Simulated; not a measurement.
## Ligand exchange: B(CH3)2(NH2) + Sc(CH3)2(OH) → B(CH3)2(OH) + Sc(CH3)2(NH2)

Gas-phase species: B(CH3)2(NH2), singlet; Sc(CH3)2(OH), singlet; B(CH3)2(OH), singlet; Sc(CH3)2(NH2), singlet. The partners trade NH2 for OH: B–NH2 and Sc–OH bonds give way to B–OH and Sc–NH2.

Shapes, held fixed at every level: PBE0-D4/def2-TZVP. Flexible molecules stand in one conformer, not always the lowest. Programs: an electronic-structure code. Electronic energies: no zero-point or thermal term.

```json
{"level": "HF/def2-SVP", "kind": "Hartree–Fock", "ΔE (kJ/mol)": "+67.5", "less CCSD(T)/def2-TZVPP": "+2.4"}
{"level": "PBE-D4/def2-TZVPP", "kind": "GGA", "ΔE (kJ/mol)": "+59.8", "less CCSD(T)/def2-TZVPP": "-5.3"}
{"level": "r2SCAN-D4/def2-TZVPP", "kind": "meta-GGA", "ΔE (kJ/mol)": "+60.4", "less CCSD(T)/def2-TZVPP": "-4.7"}
{"level": "BHLYP-D4/def2-TZVPP", "kind": "global hybrid", "ΔE (kJ/mol)": "+65.8", "less CCSD(T)/def2-TZVPP": "+0.7"}
{"level": "B2PLYP/def2-TZVPP", "kind": "double hybrid", "ΔE (kJ/mol)": "+65.1", "less CCSD(T)/def2-TZVPP": "0.0"}
{"level": "MP2/def2-TZVPP", "kind": "perturbation theory", "ΔE (kJ/mol)": "+68.7", "less CCSD(T)/def2-TZVPP": "+3.6"}
{"level": "CCSD(T)/def2-SVP", "kind": "coupled cluster or CI", "ΔE (kJ/mol)": "+73.4", "less CCSD(T)/def2-TZVPP": "+8.3"}
{"level": "CCSD(T)/def2-TZVPP", "kind": "coupled cluster or CI", "ΔE (kJ/mol)": "+65.1", "less CCSD(T)/def2-TZVPP": "0.0"}
```

The highest level, CCSD(T)/def2-TZVPP, gives ΔE = +65.1 kJ/mol; the levels span +59.8 to +73.4. The column of differences is taken from that level and isn't an error. No measured value is set beside it here. Outer-core shells of Sc are correlated, in sets that cover them unevenly.

Timing: 26 timed runs behind this (inputs of 11 to 12 atoms) took 2.5 s to 4.2 min of wall time each (median 5.3 s), on 2 to 4 threads of Arm Neoverse V1 or Arm Neoverse V2 (where recorded). Among them: PBE-D4/def2-TZVPP single point (4 runs), 2.5 to 4 s each on 2 to 4 threads; PBE0-D4/def2-TZVP vibrational analysis (2 runs), 3.2 to 3.3 min each on 2 threads. This isn't a like-for-like benchmark. Some hosts were shared, and the program was a development build.
